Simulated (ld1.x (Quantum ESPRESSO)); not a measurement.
# LDA (PZ) RRKJ dataset for rhodium, scalar-relativistic all-electron reference.

* Element: rhodium (Rh)
* Generator: ld1.x (Quantum ESPRESSO) 7.5
* Type: norm-conserving RRKJ (Kleinman–Bylander form)
* Functional: LDA (PZ)
* Relativity: scalar-relativistic
* Frozen core: [Kr]
* Valence charge: 9
* Reference configuration: 4d8 5s1 5p0
* Partial waves: 5s (bound): rc 1.95 bohr; 5p (bound, empty): rc 3.55 bohr; 4d (bound): rc 1.45 bohr
* Local potential: the d channel
* Core correction: a·sin(br)/r model core, default radius (core density twice the valence density)

All-electron outer shells of the reference configuration (LDA (PZ), scalar-relativistic, ld1.x):

| shell | level (eV) | outermost node (bohr) | outermost maximum (bohr) |
| --- | --- | --- | --- |
| 4s | -82.55 | 0.47 | 0.88 |
| 4p | -50.53 | 0.47 | 0.94 |
| 4d | -6.15 | 0.46 | 1.15 |
| 5s | -4.59 | 1.19 | 2.63 |
| 5p | -0.97 | 1.35 | 3.78 |

Problem. Is a potential produced?

Solution. No. ld1.x (Quantum ESPRESSO) 7.5 stopped with "compute_chi: n is too large": the Bessel-function wave could not be built (negative determinant in compute_phi), and the routine for χ then failed on it.

The run behind this lasted 0.11 s of wall time on one thread (processor not recorded).
